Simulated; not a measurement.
Values are calculated unless marked as measured or tabulated.
Q: The mean radii <r> (bohr) of the occupied orbitals of an atom or ion are listed with their occupations. Level of theory: non-relativistic Kohn-Sham, TPSS, spin-polarised, spherical densities, point nucleus; meta-GGA in the generalised Kohn-Sham scheme (a radial shooting solver on a logarithmic mesh with Libxc functionals).

| orbital | occ. | <r> |
|---|---|---|
| 1s up | 1 | 0.01759 |
| 1s down | 1 | 0.01759 |
| 2s up | 1 | 0.07368 |
| 2s down | 1 | 0.07368 |
| 2p up | 3 | 0.06220 |
| 2p down | 3 | 0.06220 |
| 3s up | 1 | 0.1810 |
| 3s down | 1 | 0.1809 |
| 3p up | 3 | 0.1717 |
| 3p down | 3 | 0.1716 |
| 3d up | 5 | 0.1489 |
| 3d down | 5 | 0.1489 |
| 4s up | 1 | 0.3494 |
| 4s down | 1 | 0.3497 |
| 4p up | 3 | 0.3443 |

Name the element and its charge. Open shells, if any, are filled with parallel spins first.

A: Z = 86, radon, charge +53: Rn53+ in [Ar] 3d10 4s2 4p3. The 1s radius gives Z: for a bare nucleus <r> = 1.5/Z, 0.01744 bohr for Z = 86, and screening makes it slightly larger (0.01759 here). The occupations add up to 33, and the charge is Z minus that.

The run behind this took 0.19 s on one thread (processor not recorded).
